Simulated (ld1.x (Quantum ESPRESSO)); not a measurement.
**Configuration tests for berkelium (PAW)**

```
Element                 : Bk
Generator               : ld1.x (Quantum ESPRESSO) 7.5
Type                    : PAW
Functional              : PBE
Relativity              : scalar-relativistic
Frozen core             : [Xe] 4f14 5d10
Valence charge          : 19
Reference configuration : 5f9 6s2 6p6 6d0 7s1.5 7p0.5
Partial waves           : 6s (bound): rcut 1.70, rcutus 2.05 bohr; 7s (bound): rcut 1.70, rcutus 2.05 bohr; 6p (bound): rcut 2.25, rcutus 3.05 bohr; 7p (bound): rcut 2.25, rcutus 3.05 bohr; 6d (bound, empty): rcut 3.35, rcutus 4.35 bohr; 6d channel at 0.85 Ry: rcut 3.35, rcutus 4.35 bohr; 5f (bound): rcut 0.80, rcutus 1.05 bohr; 5f channel at 3.05 Ry: rcut 0.80, rcutus 1.05 bohr
Local potential         : all-electron potential smoothed inside 2.00 bohr (lloc = -1)
Core correction         : Bessel-smoothed model core inside 1.05 bohr
Augmentation charge     : PSQ, inside the norm-conserving radii
```

Energies are relative to the spin-unpolarised reference configuration 5f9 6s2 6p6 6d0 7s1.5 7p0.5; without spin polarisation the order of configurations can differ from experiment. Not all tests gave a result: test run stopped at test 4 of 7 (negative rho).

Its overlap operator is not positive definite in a basis up to 400 Ry (lowest eigenvalue s -0.16, p -0.34), so the file is unfit for use: the generalised eigenproblem breaks down once the basis is large enough, and its test numbers describe a broken file.

```
  valence configuration  charge  ΔE all-electron (eV)  error AE − PS (meV)
5f9 6s2 6p6 6d0 7s2 7p0       0                -1.557                 +1.4
5f9 6s2 6p6 6d0 7s1 7p0      +1                 4.967                 -3.6
5f9 6s2 6p6 6d0 7s0 7p0      +2                17.147                  -11
```

Levels in the configuration 5f9 6s2 6p6 6d0 7s0 7p0:

| level | all-electron (eV) | pseudo (eV) |
| --- | --- | --- |
| 5f | -17.609 | -17.539 |
| 6s | -68.613 | -68.557 |
| 6p | -37.823 | -37.789 |

The ghost test of this file was not conclusive.

Run time: the calculation behind this took 3.4 s of wall time on one thread (processor not recorded).
